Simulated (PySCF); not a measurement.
Screening by computed properties: pick the candidate that meets the target.

Species are written as SMILES; each is one conformer at its optimised geometry, gas phase, non-relativistic unless stated; the electronic structure was computed with PySCF and density fitting.

Dipoles, sizes and rotational constants follow the conformer. The torsions of the flexible species, by atom-mapped SMILES:
- `[CH3:1][c:2]1[n:3][cH:4][c:5]([CH:6]=[O:7])[s:8]1`: C4–C5–C6–O7 180°
- `[CH2:1]=[C:2]([F:3])[C:4]([F:5])([F:6])[C:7]([F:8])([F:9])[F:10]`: C1–C2–C4–F5 -118°, C2–C4–C7–F8 69°
- `[N:1]#[C:2][C:3]1=[CH:4][SiH2:5][C@:6]1([F:7])[CH2:8][NH2:9]`: Si5–C6–C8–N9 -34°, H–N9–C8–C6 165°, H–N9–C8–C6 -75°

Question: Wanted: lowest triplet excitation (Tamm–Dancoff) between 3 eV and 3.3 eV (TDA PBE0/def2-SVPD) and static isotropic polarisability above 80 au (PBE0/def2-SVPD), at GFN2-xTB geometries. Which candidate meets both?
A. `C1[C@](C21C=CC=C2)(F)Cl`
B. `C=C1C[C@@H]1C`
C. `C=C(F)C(F)(F)C(F)(F)F`
D. `CC1=NC=C(C=O)S1`
E. `C(#N)C1[C@](F)([SiH2]C=1)CN`
F. `C=C=C(C)C`

Answer: D. Computed values:
| species | lowest triplet excitation (Tamm–Dancoff) | static isotropic polarisability |
| --- | --- | --- |
| C1[C@](C21C=CC=C2)(F)Cl | 2.83 eV | 90.9 au |
| CC1=NC=C(C=O)S1 | 3.07 eV | 88.3 au |
| C(#N)C1[C@](F)([SiH2]C=1)CN | 3.61 eV | 96.2 au |
| C=C(F)C(F)(F)C(F)(F)F | 4.31 eV | 53.7 au |
| C=C1C[C@@H]1C | 4.43 eV | 60.3 au |
| C=C=C(C)C | 4.57 eV | 65.1 au |

Question: Wanted: electronic spatial extent ⟨r²⟩ about the centre of nuclear charge between 1150 bohr² and 1200 bohr² (PBE0/def2-SVPD) and dipole moment above 1 D (PBE0/def2-SVPD), at GFN2-xTB geometries. Which candidate meets both?
A. `C=C(F)C(F)(F)C(F)(F)F`
B. `F[C@]1(Cl)CC12C=CC=C2`
C. `C=C=C(C)C`
D. `CC1=NC=C(C=O)S1`

Answer: A. Computed values:
| species | electronic spatial extent ⟨r²⟩ about the centre of nuclear charge | dipole moment |
| --- | --- | --- |
| C=C=C(C)C | 505 bohr² | 0.60 D |
| CC1=NC=C(C=O)S1 | 1139 bohr² | 2.89 D |
| C=C(F)C(F)(F)C(F)(F)F | 1158 bohr² | 2.35 D |
| F[C@]1(Cl)CC12C=CC=C2 | 1274 bohr² | 1.98 D |

Question: Wanted: lowest singlet excitation above 6 eV (TDDFT PBE0/def2-SVPD) and smallest rotational constant above 2 GHz (GFN2-xTB), at GFN2-xTB geometries. Which candidate meets both?
A. `C=C=C(C)C`
B. `C=C(F)C(F)(F)C(F)(F)F`
C. `F[C@]1(Cl)CC12C=CC=C2`
D. `C=C1C[C@@H]1C`
E. `Cc1ncc(C=O)s1`

Answer: D. Computed values:
```csv
species,lowest singlet excitation,smallest rotational constant
Cc1ncc(C=O)s1,3.65 eV,0.979 GHz
F[C@]1(Cl)CC12C=CC=C2,4.59 eV,0.924 GHz
C=C=C(C)C,5.65 eV,2.676 GHz
C=C1C[C@@H]1C,6.43 eV,3.220 GHz
C=C(F)C(F)(F)C(F)(F)F,7.39 eV,1.076 GHz
```

Time and hardware: 6 timed runs behind this (TDDFT PBE0/def2-SVPD; inputs of 12 to 16 atoms) took 13 to 72 s of wall time each (median 43 s), on one thread of Arm Neoverse V2 or Intel Xeon at 2.7 GHz (where recorded). Some hosts were shared with other jobs.
